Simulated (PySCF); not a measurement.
Molecule: `c1c(OC)ncc[n+]1C`, [C6H9N2O]+.

Bonds (- single, = double, # triple, : aromatic): C1-O2, O2-C3, C3:C4, C4:N5, N5-C6, N5:C7, C7:C8, C8:N9, N9:C3. C1 carries H10, H11, H12; C4 carries H13; C6 carries H14, H15, H16; C7 carries H17; C8 carries H18. Formal charges: N5 +1.

Total charge +1.

Frames of a GFN2-xTB Langevin trajectory at 300 K; GIAO PBE0/pcSseg-1 shieldings in PySCF 2.14.0 with density-fitted response routines, gas phase, non-relativistic; equivalent atoms averaged within each frame.

Scale: 13C (σ = 186.93 ppm), 1H (σ = 31.72 ppm) vs TMS; 17O (σ = 336.08 ppm) vs H2O; 15N (σ = 267.73 ppm) vs NH3 (reference shieldings calculated alike). The references are static minima.

Question: How do the shifts (ppm) fluctuate along the trajectory?

Answer: 
```
         time (fs)     C3     C8     C4     C7    C1    C6     O2     N9     N5   H18
optimised geometry  173.7  159.4  131.0  130.2  61.3  47.9  169.7  356.1  247.6  9.53
               250  184.3  160.2  134.1  128.9  66.6  47.2  189.4  371.2  243.4  9.77
               425  180.0  157.7  140.9  135.5  59.3  55.9  176.7  373.4  249.3  9.95
               625  176.5  153.0  148.3  129.9  68.1  53.3  171.6  327.9  260.6  8.80
               800  173.1  161.5  132.5  139.7  67.7  50.2  180.3  368.3  258.8  9.42
              1000  170.1  147.5  139.8  128.5  65.6  45.5  162.2  348.6  254.4  8.91
    mean of frames  176.8  156.0  139.1  132.5  65.5  50.4  176.1  357.9  253.3  9.37
standard deviation    5.6    5.8    6.2    4.9   3.6   4.3   10.1   19.5    7.1  0.51
```

5 frames give an uncertainty of the mean of about the standard deviation over 2.2 at best, since frames this close in time may not be independent; classical motion lacks zero-point vibration, and the reference would need the same averaging.

Cost: 6 timed runs behind this (PBE0/pcSseg-1 NMR shielding; inputs of 18 atoms) needed 27 s to 1.7 min of wall time each (median 27 s), on one thread of Arm Neoverse V1 (where recorded). Some hosts were shared with other jobs, which can slow a run.
